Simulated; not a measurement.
Values are calculated unless marked as measured or tabulated.
Task: The mean radii <r> (bohr) of the occupied orbitals of an atom or ion are listed with their occupations. Code: a radial shooting solver on a logarithmic mesh with Libxc functionals. Model: Dirac Kohn-Sham, LDA (Slater exchange, Perdew-Wang correlation), spin-unpolarised, spherical densities, point nucleus.

orbital      occ.      <r>
1s1/2           2  0.01554
2s1/2           2  0.06468
2p1/2           2  0.05293
2p3/2           4  0.06210
3s1/2           2   0.1682
3p1/2           2   0.1588
3p3/2           4   0.1755
3d3/2           4   0.1521
3d5/2           6   0.1572
4s1/2           2   0.3701
4p1/2           2   0.3705
4p3/2           4   0.4056
4d3/2           4   0.4080
4d5/2           6   0.4191
4f5/2           6   0.4258
5s1/2           2   0.8069
4f7/2           8   0.4318
5p1/2           2   0.8546
5p3/2           4   0.9404
5d3/2         3.6    1.125
5d5/2         5.4    1.161
6s1/2           2    1.890
6p1/2    0.666667    2.158
6p3/2     1.33333    2.381
7p1/2    0.333333    4.927
7p3/2    0.666667    5.277

Name the element and its charge. Open shells, if any, are shared by 2j + 1.

Result: Z = 84, polonium, charge +2: Po2+ in [Xe] 4f14 5d9 6s2 6p2 7p1. The 1s radius gives Z: for a bare nucleus <r> = (2 gamma + 1)/(2Z) with gamma = sqrt(1 - (Z/c)^2), 0.01536 bohr for Z = 84, and screening makes it slightly larger (0.01554 here). The occupations add up to 82, and the charge is Z minus that.

The calculation behind this took 0.25 s of wall time on one thread of Intel Xeon Platinum 8488C. The host was shared with other jobs.
